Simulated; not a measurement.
Spin states of Si(Ph)(OMe)3, started from a rough parent molecule geometry. Each multiplicity (1, 3) was relaxed separately from this start (or a copy with other small noise):

```xyz
27

C     -1.0304     1.4582     2.4362
O     -1.3934     1.3972     1.0878
Si    -0.9073     0.2243     0.0479
O     -1.5205    -1.2499     0.4363
C     -2.8565    -1.5659     0.6043
O     -1.6238     0.8803    -1.2839
C     -1.5363     0.4054    -2.5904
C      0.9298    -0.0270    -0.1123
C      1.5744    -1.2578     0.1008
C      2.9264    -1.3955     0.0101
C      3.6823    -0.2799    -0.3122
C      3.1227     0.9640    -0.4828
C      1.7054     1.0603    -0.3815
H      0.0278     1.5291     2.6195
H     -1.5444     2.2995     2.8875
H     -1.3844     0.5260     2.9743
H     -3.2843    -0.9995     1.4374
H     -2.9057    -2.5963     0.8174
H     -3.4616    -1.3277    -0.2821
H     -1.9541    -0.5906    -2.6222
H     -2.1638     1.0094    -3.2523
H     -0.5028     0.4318    -2.9328
H      0.9487    -2.0811     0.3647
H      3.4398    -2.3545     0.1346
H      4.8098    -0.3214    -0.4306
H      3.6605     1.8560    -0.7285
H      1.2418     2.0055    -0.5473
```

Charge 0. Energies are electronic, without zero-point terms. Runs at multiplicity 5 are not shown (unconverged, doubtful or too high), so this orders the listed states alone. The multiplicity alone is fixed; the spatial state is the one that the search reached.

Which multiplicity is lowest with PBE/def2-SVP (unrestricted), and by how much?

Singlet < triplet. The singlet lies lowest; the triplet follows 83.2 kcal/mol above it.

```tsv
state	ΔE (kcal/mol)	<S²>	point group	bonding	Hessian
singlet	0.0	0.00	C1	same bonds, tetrahedral	very flat minimum (lowest mode 19 cm⁻¹; its symmetry is not resolved)
triplet	83.2	2.01	C1	same bonds, four-coordinate with largest angles of 116° and 113°	minimum
```

- singlet: distances Si3–O2 1.669 Å, Si3–O4 1.676 Å, Si3–O6 1.670 Å, Si3–C8 1.871 Å; angles at Si3 101, 105, 111, 113, 113, 114°.
- triplet: distances Si3–O2 1.670 Å, Si3–O4 1.678 Å, Si3–O6 1.673 Å, Si3–C8 1.866 Å; angles at Si3 101, 105, 111, 112, 113, 116°.

triplet: On the way the run lingered on a plateau 2.14 kcal/mol above its end.
